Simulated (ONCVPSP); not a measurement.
## Th (Z = 90): variants of one ONCV potential

Base potential:

ONCVPSP 4.0.1 input, shortened (lines: element, Z, core and valence counts, functional; n l f; lmax; l rc ep ncon nbas qcut; lloc lpopt rc5 dvloc0; l nproj debl; icmod fcfact rcfact), PBE, scalar-relativistic:

```
  Th 90.00   13    4        4      upf
    1    0    2.00
    2    0    2.00
    2    1    6.00
    3    0    2.00
    3    1    6.00
    3    2   10.00
    4    0    2.00
    4    1    6.00
    4    2   10.00
    4    3   14.00
    5    0    2.00
    5    1    6.00
    5    2   10.00
    6    0    2.00
    6    1    6.00
    6    2    2.00
    7    0    1.50
    3
    0    1.95    0.00    3    7    4.70
    1    2.60    0.00    3    6    4.40
    2    2.90    0.00    3    8    3.30
    3    2.55    0.10    3    7    3.80
    4    2    1.80    1.00
    0    2    2.20
    1    2    1.60
    2    2    1.10
    3    3    3.10
    1    0.50    0.00
```

In the f channel the program set the typed energies aside and used -0.245, 2.855, 5.955 Ha.

Cutoffs, loose and tight: the cutoffs (Ha) at which the residual kinetic energy of the hardest occupied pseudo-wave falls to 1 and 0.1 mHa per electron. They do not see the model core or the augmentation charge, which bear on the density cutoff. Test errors are all-electron minus pseudo excitation energies from the reference, over the configurations 6s2 6p6 6d2 7s2; 6s2 6p6 6d2 7s1; 6s2 6p6 6d2 7s0; 6s2 6p6 6d3 7s0. A dash means not determined; rows that change the core or the reference have their own tests.

1 further variants are left out, since the program set their typed debl aside.

For the base: The cutoffs count occupied waves only; projector 2 of the f channel, the hardest unoccupied one, needs 67 Ha at the loose tolerance.

| change | outcome | cutoff, loose | cutoff, tight | bound ghosts | GHOST(+) flags above zero | largest test error (meV) |
| --- | --- | --- | --- | --- | --- | --- |
| base | generated, projector energies reset by the program | 9.8 Ha | 25 Ha | none | none | -15 |
| local potential polynomial inside 1.70 bohr (lpopt 4, dvloc0 0 Ha) | generated, projector energies reset by the program | 9.8 Ha | 25 Ha | none | s | -15 |
| all radii but the core radius scaled by about 0.92 (s 1.78, p 2.38, d 2.66, f 2.34 bohr); local potential polynomial inside 1.66 bohr (lpopt 2, dvloc0 1 Ha) | failed: ERROR pspot: first pseudo wave function has node, program will stop | – | – | – | – | – |
| s: qcut 3.4; p: qcut 3.1; d: qcut 2.4; f: qcut 2.7 | failed: ERROR pspot: first pseudo wave function has node, program will stop | – | – | – | – | – |
| p: qcut 5 | generated, projector energies reset by the program | 9.8 Ha | 25 Ha | none | none | -16 |
| s: rc 1.46; local potential polynomial inside 1.46 bohr (lpopt 2, dvloc0 1 Ha) | failed: ERROR pspot: first pseudo wave function has node, program will stop | – | – | – | – | – |

Timing: 6 timed runs behind this (3 unconverged or failed) lasted 0.19 to 5.3 s of wall time each (median 3.4 s), on one thread (processor not recorded).
